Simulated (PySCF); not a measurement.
Compound: 3-hydroxypyridine, C5H5NO.
Geometry (PBE0-D3(BJ)/def2-SVP, Å), atoms numbered from 1 in this order:
```
atom  x, y, z in Å
O1     2.071    0.561   -0.336
C2     0.821    0.117   -0.111
C3    -0.260    0.948   -0.412
C4    -1.544    0.473   -0.173
C5    -1.707   -0.809    0.355
N6    -0.679   -1.602    0.642
C7     0.547   -1.153    0.415
H8     2.703   -0.121   -0.082
H9    -0.075    1.943   -0.823
H10   -2.415    1.093   -0.394
H11   -2.708   -1.208    0.553
H12    1.381   -1.828    0.660
```

The calculation used core-valence-separated Tamm–Dancoff BHandHLYP/aug-pcX-1 (pcseg-1 on H) in PySCF, non-relativistic, gas phase, PBE0-D3(BJ)/def2-SVP geometry. The energies are unshifted.

(1) Give energies, oscillator strengths and core holes at the C K edge.

(2) What does the O 1s absorption edge look like?

(3) Give energies, oscillator strengths and core holes at the N K edge.

Answers

(1) 
| E (eV) | f | core hole on | main final orbital | polarisation |
| --- | --- | --- | --- | --- |
| 282.95 | 0.0446 | C3 | LUMO (80 %) | out of plane |
| 283.01 | 0.0710 | C4 | LUMO (54 %) | out of plane |
| 283.58 | 0.1236 | C5 + C7 | LUMO/LUMO+3 (2 roots, f summed) | out of plane |
| 284.76 | 0.0745 | C2 | LUMO+3 (78 %) | out of plane |
| 285.29 | 0.0014 | C4 | LUMO+3 (59 %) | out of plane |
| 285.44 | 0.0014 | C5 | LUMO (86 %) | out of plane |
| 285.64 | 0.0003 | C3 | LUMO+3 (93 %) | – |
| 286.01 | 0.0020 | C7 | LUMO+3 (76 %) | out of plane |
| 286.08 | 0.0168 | C4 | LUMO+2 (80 %) | in plane |
| 286.32 | 0.0186 | C3 | LUMO+2 (57 %) | in plane |
| 286.54 | 0.0003 | C2 | LUMO (94 %) | – |
| 286.55 | 0.0185 | C7 | LUMO+1 (73 %) | in plane |
| 286.77 | 0.0174 | C5 | LUMO+2 (50 %) | in plane |
| 287.12 | 0.0016 | C3 | LUMO+1 (85 %) | in plane |
| 287.40 | 0.0009 | C4 | LUMO+1 (81 %) | – |
| 287.63 | 0.0001 | C4 | LUMO+4 (66 %) | – |
| 287.75 | 0.0036 | C3 | LUMO+4 (33 %) | in plane |
| 287.76 | 0.0045 | C4 | LUMO+7 (65 %) | out of plane |
| 287.81 | 0.0040 | C7 | LUMO+5 (36 %) | in plane |
| 287.86 | 0.0075 | C2 | LUMO+1 (80 %) | in plane |
| 287.87 | 0.0028 | C5 | LUMO+1 (91 %) | in plane |

The first line with a tenth or more of the strongest one's intensity is at 282.95 eV (f = 0.045), with the hole on C3 (aromatic CH carbon), polarised out of plane: a 1s→π* resonance. The strongest listed is at 283.58 eV (f = 0.124, sum of 2; C5 + C7).

(2) 
| E (eV) | f | core hole on | main final orbital | polarisation |
| --- | --- | --- | --- | --- |
| 532.85 | 0.0228 | O1 | LUMO+1 (70 %) | in plane |
| 533.89 | 0.0121 | O1 | LUMO+3 (73 %) | out of plane |
| 534.40 | 0.0006 | O1 | LUMO (81 %) | – |
| 535.43 | 0.0066 | O1 | LUMO+4 (35 %) | in plane |
| 535.72 | 0.0164 | O1 | LUMO+2 (39 %) | in plane |
| 536.12 | 0.0051 | O1 | LUMO+7 (58 %) | out of plane |
| 536.43 | 0.0087 | O1 | LUMO+8 (38 %) | in plane |

The first line with a tenth or more of the strongest one's intensity is at 532.85 eV (f = 0.023), with the hole on O1 (phenol-type oxygen), polarised in plane. It is also the strongest listed.

(3) 
```json
{"E (eV)": "396.43", "f": "0.0614", "core hole on": "N6", "main final orbital": "LUMO (76 %)", "polarisation": "out of plane"}
{"E (eV)": "399.90", "f": "0.0002", "core hole on": "N6", "main final orbital": "LUMO+3 (86 %)", "polarisation": "–"}
{"E (eV)": "401.19", "f": "0.0009", "core hole on": "N6", "main final orbital": "LUMO+1 (58 %)", "polarisation": "–"}
{"E (eV)": "401.56", "f": "0.0006", "core hole on": "N6", "main final orbital": "LUMO+2 (36 %)", "polarisation": "–"}
{"E (eV)": "402.06", "f": "0.0015", "core hole on": "N6", "main final orbital": "LUMO+2 (40 %)", "polarisation": "in plane"}
{"E (eV)": "402.32", "f": "0.0008", "core hole on": "N6", "main final orbital": "LUMO+4/LUMO+7 (2 roots, f summed)", "polarisation": "–"}
```

The first line with a tenth or more of the strongest one's intensity is at 396.43 eV (f = 0.061), with the hole on N6 (pyridine-type nitrogen), polarised out of plane: a 1s→π* resonance. It is also the strongest listed.

Roots within 0.03 eV whose holes lie on the same, on equivalent or on shared atoms are summed into one line, and the highest roots are left out, as the search may have cut off their partners. Final orbitals are the ground state's empty Kohn–Sham orbitals. A dash: too weak, shared between unlike atoms, or no plane or axis to refer to.

What are the wavelength and the wavenumber of the 283.58 eV line?

λ = 12398.42 eV Å/283.58 eV = 43.721 Å; 2.2872 × 10⁶ cm⁻¹.

Only the lowest roots of each edge were sought.

One conformer stands for the species.

Cost: the PySCF run behind this (12 atoms in its input) took 67 s of wall time on one thread (processor not recorded).
